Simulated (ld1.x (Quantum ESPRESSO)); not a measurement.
# PBE ultrasoft dataset for titanium, scalar-relativistic all-electron reference.

ld1.x (Quantum ESPRESSO) 7.5 was run on this input:

```
&input
   title='Ti', zed=22., rel=1, dft='PBE', iswitch=3,
   config='[Ar] 3d2 4s2 4p0',
   nld=3, rlderiv=3.65, eminld=-2.0, emaxld=5.0, deld=0.02
 /
 &inputp
   pseudotype=3, tm=.true., lloc=-1, rcloc=1.50,
   nlcc=.false.,
   which_augfun='PSQ', rmatch_augfun=1.35,
   file_pseudopw='Ti.UPF', file_wfcaegen='ae.wfc', file_wfcncgen='nc.wfc', file_beta='beta', file_chi='chi', file_wfcusgen='us.wfc'
 /
6
4S  1  0   2.00   0.00  2.60  3.35  0.0
4S  1  0   0.00   0.20  2.60  3.35  0.0
4P  2  1   0.00   0.00  2.00  2.80  0.0
4P  2  1   0.00   0.35  2.00  2.80  0.0
3D  3  2   2.00   0.00  1.30  1.55  0.0
3D  3  2   0.00   2.45  1.30  1.55  0.0
 &test
   configts(1)='3d2 4s2 4p0'
 /
```

Command:

```bash
ld1.x < Ti.in > Ti.out
```

The program printed (shortened: banner, matrices, multipoles, cross overlaps and the repeated all-electron block are left out):

```
Program LD1 v.7.5
     --------------------------- All-electron run ----------------------------

     Ti
     scalar relativistic calculation

     atomic number is 22.00
     dft =PBE   lsd =0 sic =0 latt =0  beta=0.20 tr2=1.0E-14
     Exchange-correlation= PBE
                           (   1   4   3   4   0   0   0)
     mesh =1177 r(mesh) = 100.37945 a.u. xmin = -7.00 dx = 0.01250
     1 Ry =  13.60569312 eV, c = 137.03599908

     n l     nl                  e(Ry)          e(Ha)          e(eV)
     1 0     1S 1( 2.00)      -357.8563      -178.9282     -4868.8833
     2 0     2S 1( 2.00)       -39.4641       -19.7321      -536.9370
     2 1     2P 1( 6.00)       -32.6525       -16.3262      -444.2596
     3 0     3S 1( 2.00)        -4.6035        -2.3017       -62.6334
     3 1     3P 1( 6.00)        -2.8562        -1.4281       -38.8608
     3 2     3D 1( 2.00)        -0.3130        -0.1565        -4.2588
     4 0     4S 1( 2.00)        -0.3283        -0.1641        -4.4667
     4 1     4P 1( 0.00)        -0.1078        -0.0539        -1.4663

     final scf error:  4.4E-15 reached in  24 iterations

     Etot =   -1707.131133 Ry,    -853.565567 Ha,  -23226.702321 eV

     Ekin =    1721.499962 Ry,     860.749981 Ha,   23422.200193 eV
     Encl =   -4058.485530 Ry,   -2029.242765 Ha,  -55218.508665 eV
     Eh   =     713.696309 Ry,     356.848154 Ha,    9710.332963 eV
     Exc  =     -83.841874 Ry,     -41.920937 Ha,   -1140.726812 eV

     normalization and overlap integrals

     s(1S/1S) =  1.000000  <r> =   0.0696  <r2> =    0.0065  r(max) =   0.0455
     s(2S/2S) =  1.000000  <r> =   0.3249  <r2> =    0.1249  r(max) =   0.2682
     s(2P/2P) =  1.000000  <r> =   0.2899  <r2> =    0.1037  r(max) =   0.2196
     s(3S/3S) =  1.000000  <r> =   1.0069  <r2> =    1.1699  r(max) =   0.8685
     s(3P/3P) =  1.000000  <r> =   1.0860  <r2> =    1.3907  r(max) =   0.9016
     s(3D/3D) =  1.000000  <r> =   1.6171  <r2> =    3.5729  r(max) =   0.9841
     s(4S/4S) =  1.000000  <r> =   3.5139  <r2> =   14.2499  r(max) =   2.9196
     s(4P/4P) =  1.000000  <r> =   4.8655  <r2> =   27.9402  r(max) =   3.7960

     ------------------------ End of All-electron run ------------------------

     --------------------- Generating US pseudopotential ---------------------

      Generating local potential from pseudized AE potential:
      Matching radius rcloc =   1.5000

      Local pseudo, rcloc= 1.505 Estimated cut-off energy=    10.92 Ry
      Wfc-us  4S rcutus= 3.350  Estimated cut-off energy=     4.13 Ry
      Wfc-us  4S rcutus= 3.350  Estimated cut-off energy=     5.42 Ry
      Wfc-us  4P rcutus= 2.812  Estimated cut-off energy=     8.94 Ry
      Wfc-us  4P rcutus= 2.812  Estimated cut-off energy=     9.51 Ry
      Wfc-us  3D rcutus= 1.543  Estimated cut-off energy=    47.78 Ry
      Wfc-us  3D rcutus= 1.543  Estimated cut-off energy=    81.10 Ry

     Q pseudized with Bessel functions
     Expected ecutrho=     282.3185 due to l1=  2   l2=  2

     ------------------- End of pseudopotential generation -------------------

     Computing logarithmic derivative in   3.63361
     Computing logarithmic derivative in   3.63361
     Computing the partial wave expansion
     R is outside the sphere for l=    0 j= 0.00
     R is outside the sphere for l=    0 j= 0.00
     R is outside the sphere for l=    1 j= 0.00
     R is outside the sphere for l=    1 j= 0.00
     R is outside the sphere for l=    2 j= 0.00
     R is outside the sphere for l=    2 j= 0.00

     ---------------------- Testing the pseudopotential ----------------------

     Ti
     scalar relativistic calculation

     atomic number is 22.00   valence charge is  4.00
     dft =PBE   lsd =0 sic =0 latt =0  beta=0.20 tr2=1.0E-14
     mesh =1177 r(mesh) = 100.37945 xmin = -7.00 dx = 0.01250

     n l     nl             e AE (Ry)        e PS (Ry)    De AE-PS (Ry)
     3 2     3D   1( 2.00)       -0.31302       -0.31302        0.00000
     1 0     4S   1( 2.00)       -0.32830       -0.32830        0.00000
     2 1     4P   1( 0.00)       -0.10777       -0.10777       -0.00000

     eps = 6.2E-17  iter =  4

     Etot =   -1707.131133 Ry,    -853.565567 Ha,  -23226.702321 eV
     Etotps =    -6.763508 Ry,      -3.381754 Ha,     -92.022215 eV

     Ekin =       7.944360 Ry,       3.972180 Ha,     108.088527 eV
     Encl =     -22.992375 Ry,     -11.496188 Ha,    -312.827201 eV
     Ehrt =       6.092345 Ry,       3.046173 Ha,      82.890581 eV
     Ecxc =      -2.140138 Ry,      -1.070069 Ha,     -29.118061 eV
     Epseu=       4.332300 Ry,       2.166150 Ha,      58.943940 eV

     ---------------------- End of pseudopotential test ----------------------
```

Note: ghost states, extra bound levels that the all-electron valence spectrum of the same l lacks: s at -197.3 eV, p at -13.2 eV. A true bound ghost makes a file unfit for plane-wave use.

Generation and configuration tests took about 1.6 s on one core of a shared server CPU.
